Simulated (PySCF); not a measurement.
B(Cl)(OH)2(NH3) (BClH5NO2), SMILES N.OB(O)Cl (of its parts, which are bonded in the computed structure), neutral, multiplicity 1. Coordinates come from a B3LYP-D3(BJ)/def2-SVP optimisation. The structure was generated by enumeration; whether it is a known compound was not checked. The values are those of a single conformer.

All values below come from B3LYP-D3(BJ)/def2-SVP (PySCF).

Harmonic wavenumbers (cm⁻¹): 120, 212, 259, 287, 327, 356, 371, 457, 543, 638, 823, 845, 958, 1075, 1144, 1284, 1308, 1591, 1605, 3447, 3570, 3586, 3880, 3881. Rotational constants (GHz): 4.617, 2.868, 2.747; symmetry number 1.

Q: Work out the zero-point energy and the ideal-gas rigid-rotor harmonic-oscillator thermochemistry at 298.15 K and 1 atm.

A: ZPE = ½ Σ hcν = ½ × 32567 cm⁻¹ = 46.56 kcal/mol. H − E(el) = 51.49 kcal/mol. Entropy in cal/(mol K): translation 39.64, rotation 26.58, vibration 14.16, total 80.38. G − E(el) = 27.52 kcal/mol. Cp = 25.89 cal/(mol K). Modes under 150 cm⁻¹ make the vibrational entropy uncertain.
